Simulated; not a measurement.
# Worked example: the barrier

An elementary step of C2H7BS, singlet (C₂H₇BS ([CH3][B]([CH3])[SH]) → CH₃BS ([CH3][B][S]) + CH₄; bonds formed: C2–H4; bonds broken: B1–C2, S3–H4). “Start” is the structure reached by relaxing down from the saddle towards the reactants; PBE0-D4/def2-TZVP structures. The saddle:

B1  (-0.534, -0.445, -0.104)
C2  (1.259, -0.393, 0.102)
S3  (-1.197, -2.018, -0.341)
H4  (0.428, -1.409, -0.102)
C5  (-1.092, 1.010, -0.019)
H6  (1.964, -1.236, 0.087)
H7  (1.535, 0.281, -0.707)
H8  (1.335, 0.080, 1.080)
H9  (-2.178, 0.996, -0.126)
H10  (-0.676, 1.648, -0.806)
H11  (-0.844, 1.486, 0.935)
(Å)

Basis: def2-TZVPP and def2-QZVPP; cores frozen in the correlated methods.

Energies in eV:

| quantity | saddle | start |
| --- | --- | --- |
| Hartree–Fock, triple zeta (X = 3) | -13660.51496 | -13663.54925 |
| Hartree–Fock, quadruple zeta (X = 4) | -13660.95452 | -13663.98585 |
| MP2 correlation, X = 3 | -18.10561 | -17.33465 |
| MP2 correlation, X = 4 | -19.32133 | -18.53702 |
| CCSD(T) correlation, X = 3 | -20.17610 | -19.53338 |

Task: Work out the barrier at the basis limit: extrapolate Hartree–Fock as E(X) = E∞ + A exp(−7.88 √X) and the MP2 correlation as E(X) = E∞ + B X^−2.97 (the exponents that Neese and Valeev fitted for def2-TZVPP and QZVPP), then add CCSD(T) − MP2 in triple zeta.

Result: Each step is linear, so take the differences first (saddle − start): Hartree–Fock 3.03429 (X = 3) and 3.03133 (X = 4); MP2 correlation -0.77096 and -0.78431; CCSD(T) correlation -0.64272.
Two points give E∞ = E(4) + w [E(4) − E(3)], with w = 1/(exp(7.88 (2 − √3)) − 1) = 0.1377 for Hartree–Fock and w = 1/((4/3)^2.97 − 1) = 0.7407 for the correlation.
Hartree–Fock: 3.03133 + 0.1377 × (-0.00296) = 3.0309 eV.
MP2 correlation: -0.78431 + 0.7407 × (-0.01335) = -0.7942 eV.
CCSD(T) − MP2: -0.64272 − (-0.77096) = 0.1282 eV.
Sum: 3.0309 + (-0.7942) + 0.1282 = 2.3649 eV, or 54.54 kcal/mol. Plain CCSD(T) in triple zeta gives 2.3916 eV, so the larger basis shifts the result by -0.0267 eV.

The T1 diagnostic stays at or below 0.016.

Labels in which every atom is bracketed show which atoms are joined, not bond orders.

For scale, one of the runs: CCSD(T)/def2-TZVPP, 233 basis functions, launched by `dft run in.yaml --threads 4 --pin off --events-out ev --progress --plain --max-ram 9574MiB`. The run took 75 s on 4 CPU threads of an Arm Neoverse V1 (shared host), with 4.1 GiB of host memory at its peak.
